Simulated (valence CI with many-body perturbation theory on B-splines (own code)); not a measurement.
Pa LXI in three bases

Calculated by configuration interaction combined with many-body perturbation theory (CI+MBPT): three valence electrons over a frozen Dirac-Fock core [Ar] 3d10, a basis of 9 s, 9 p, 8 d, 6 f, 3 g, 1 h functions for each j, with the one-electron correlation potential Σ1 (screened to all orders), the two-electron term Σ2, the three-electron term Σ3, Breit, model QED; selected single and double excitations, second order for the rest, scaled by the run's own slope (own B-spline code, finite nucleus).

The last digits are not significant, and no measured levels were compared; by estimate large intervals hold to a few tenths of a per cent, small ones and those within an open d or f shell to about a per cent.

The reference run has the lowest level (4s^2 4p1/2) J=1/2 and an ionisation energy of 4162.32 eV. Its largest variational space holds 9129 state functions.

Levels are named by their leading jj configuration (3d3/2^4 stands for four electrons in 3d with j = 3/2), which in mixed levels can hold well under half, so a name can repeat and another be missing. Letters in brackets count levels of one name in rising energy.

Changed runs:
A. basis 6 s, 6 p, 5 d, 3 f, 1 g
B. basis 5 s, 5 p, 4 d, 2 f

Excitation energies of the reference run in cm⁻¹, and shifts in cm⁻¹:

```csv
Level,Reference,A,B
(4s 4p1/2^2) J=1/2,1164760,-0.4,+59
(4s^2 4p3/2) J=3/2,2402020,-60,-155
(4s 4p1/2 4p3/2) J=3/2 [a],3412360,-217,-735
(4s 4p1/2 4p3/2) J=5/2,3507610,-72,-183
(4s 4p1/2 4p3/2) J=3/2 [b],3634310,+7.4,+149
(4s 4p1/2 4p3/2) J=1/2,3654090,+6.4,+168
(4s^2 4d3/2) J=3/2,4212330,+108,+823
(4s^2 4d5/2) J=5/2,4687800,+47,+582
(4p1/2^2 4p3/2) J=3/2,4791900,-62,-115
(4s 4p1/2 4d3/2) J=3/2 [a],5132650,-182,-407
(4s 4p1/2 4d3/2) J=5/2,5221860,-52,+122
(4s 4p1/2 4d3/2) J=1/2,5362580,+66,+777
Ionisation energy (eV),4162.32,-0.032,-0.10
```

Timing: 3 timed runs behind this took 22 to 37 s of wall time each, on one thread of Arm Neoverse V1. The hosts were shared with other jobs, which can slow a run.
